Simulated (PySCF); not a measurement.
## Two-component Hartree-Fock for Pa⁸⁵⁺ (protactinium, charge +85)

Start: [He] 2s2 2p2; 2p1/2 filled at m_j = -1/2, +1/2. Calculated with PySCF 2.14 in an uncontracted even-tempered set (16 s from 84 bohr⁻², ratio 2.4; 13 p from 110 bohr⁻², ratio 2.4; 5 d from 350 bohr⁻², ratio 2.6; 4 f from 530 bohr⁻², ratio 2.6): generalised Hartree-Fock with the X2C-1e Hamiltonian and a Gaussian nucleus; one run each with spin-orbit coupling (SO) switched off, then screened by Boettger's factors.

```
spinor shell  electrons  ε, spin-free (eV)  ε, screened SO (eV)  weight of nominal j (screened SO)  rms radius, screened SO (bohr)
       1s1/2          2          -124176.7            -124003.8                              1.000                          0.0155
       2s1/2          2           -30745.3             -30691.6                              1.000                          0.0611
       2p1/2          2           -27518.4             -30291.5                              1.000                          0.0508
```

| quantity | spin-free | screened SO |
| --- | --- | --- |
| E (hartree) | -13763.81207 | -13971.64121 |
| M_J | 0 | 0 |
| ⟨J²⟩ | 2.000 | 0.000 |
| ⟨L²⟩ | 2.000 | 1.333 |
| ⟨S²⟩ | 2.000 | 1.333 |

Breit and QED terms are absent; they matter most for the inner s and p1/2 levels.

Densities and radii are taken from the X2C orbitals without a picture-change correction, which distorts them close to the nucleus.

Without spin-orbit coupling the j labels of p, d and f shells carry no meaning; the spin-free column gives the mean over the occupied spinors of each nl shell.

Of two timed runs behind this, the shorter took 3.4 s of wall time and the longer 7.1 s, on one thread of Arm Neoverse V1. The hosts were shared with other jobs. Work shared with other runs, such as the integrals, isn't counted.
